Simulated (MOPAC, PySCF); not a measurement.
C$_{8}$H$_{6}$Se, SMILES `c12cc[se]c2cccc1`, neutral singlet in the gas phase. 

Z-matrix (Å, degrees):
```
C
C 1 1.4061
C 2 1.3861 1 119.95
H 3 1.0923 2 119.80 1 -180.00
H 2 1.0929 3 120.53 4 0.00
C 3 1.4041 4 119.58 2 180.00
C 6 1.3888 3 120.70 4 -180.00
H 7 1.0923 6 120.48 3 180.00
H 6 1.0925 7 119.53 8 0.00
C 7 1.3971 8 120.88 6 180.00
C 1 1.4405 2 127.73 5 0.00
C 11 1.3565 1 114.89 2 -180.00
H 12 1.0899 11 126.79 1 180.00
H 11 1.0921 12 122.77 13 0.00
Se 12 1.8686 13 120.09 11 -180.00
```
Charge 0, spin multiplicity 1.

All levels are single points at this geometry (PBE0-D3(BJ)/def2-SVP); Pople sets use spherical d functions. Orbital energies aren't observables, and empty levels follow the basis.

HF/STO-3G in PySCF gives HOMO (eV) = -6.23.

Task: Estimate the HOMO (eV) from each of these levels: PBE-D3(BJ)/def2-TZVP in PySCF; PBE0-D3(BJ)/def2-TZVP in PySCF; ωB97X-D3(BJ)/def2-TZVP in PySCF; B3LYP/3-21G in PySCF; B3LYP/6-311+G** (LANL2DZ on Se) in PySCF; B3LYP/LANL2DZ in PySCF; BP86/6-31G* in PySCF; M06-2X/6-31G* in PySCF; SVWN5/6-31G* in PySCF; HF/6-31G* in PySCF; AM1 in MOPAC; PM6 in MOPAC.

Result: 
| level | HOMO (eV) |
|---|---|
| PBE-D3(BJ)/def2-TZVP in PySCF | -5.33 |
| PBE0-D3(BJ)/def2-TZVP in PySCF | -6.23 |
| ωB97X-D3(BJ)/def2-TZVP in PySCF | -8.30 |
| B3LYP/3-21G in PySCF | -5.77 |
| B3LYP/6-311+G** (LANL2DZ on Se) in PySCF | -6.08 |
| B3LYP/LANL2DZ in PySCF | -5.97 |
| BP86/6-31G* in PySCF | -5.16 |
| M06-2X/6-31G* in PySCF | -7.06 |
| SVWN5/6-31G* in PySCF | -5.22 |
| HF/6-31G* in PySCF | -7.89 |
| AM1 in MOPAC | -7.54 |
| PM6 in MOPAC | -8.45 |
